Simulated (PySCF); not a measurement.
Species: Cu(PH3)Ph, C₆H₈CuP (singlet state).
Structure used (PBE0-D3(BJ)/def2-SVP), in Å, numbered top down from 1:
```xyz
16
C6H8CuP angstrom
Cu     0.008   -0.041    1.782
P     -0.017   -0.079    4.001
H     -1.003   -0.845    4.676
H     -0.192    1.132    4.721
H      1.115   -0.559    4.710
C      0.008    0.000   -0.130
C     -1.185   -0.073   -0.876
C     -1.195   -0.047   -2.272
C      0.003    0.055   -2.978
C      1.203    0.130   -2.273
C      1.198    0.102   -0.877
H     -2.148   -0.153   -0.360
H     -2.144   -0.105   -2.813
H      0.001    0.076   -4.071
H      2.151    0.210   -2.815
H      2.163    0.163   -0.361
```

Computed with PySCF 2.14.0, PBE0-D3(BJ)/def2-SVP geometry optimisation, gas phase.

**Question.** Which atoms are bound to Cu1, and at what distances?

**Answer.** 2 atoms: C6 1.912 Å, P2 2.220 Å. The nearest atom not counted as bound is C7, at 2.91 Å (others tie with it).

**Question.** What is the shape at Cu1?

**Answer.** Linear: angle 179.3°.

**Question.** What are the other bond lengths?

**Answer.** P2–H3, P2–H4, P2–H5 1.420 Å; C6–C7, C6–C11 1.409 Å; C7–C8, C10–C11 1.396 Å; C7–H12, C11–H16 1.096 Å; C8–C9, C9–C10 1.394 Å; C8–H13, C10–H15 1.094 Å; C9–H14 1.093 Å.

**Question.** Give some angles away from the centre.

**Answer.** Cu1–C6–C7 121.9°, C7–C6–C11 116.0°, C6–C7–C8 122.3°, C7–C8–C9 120.1°, C8–C9–C10 119.2°.

**Question.** What are the rotational constants (commonest isotopes, rigid rotor)?

**Answer.** A = 5474, B = 529.6, C = 485.0 MHz: a near-prolate asymmetric top.

Point group: near Cs, missed by 0.16 Å at most; the miss may be what the optimiser left on a soft mode. Charge 0, singlet. Not checked by PBE0-D3(BJ)/def2-SVP frequencies.

Timing: the PBE0-D3(BJ)/def2-SVP geometry optimisation behind this (16 atoms in its input) needed 2.7 min on one thread of Arm Neoverse V2, with a peak memory of 0.75 GiB. The host was shared, so the time is rough.
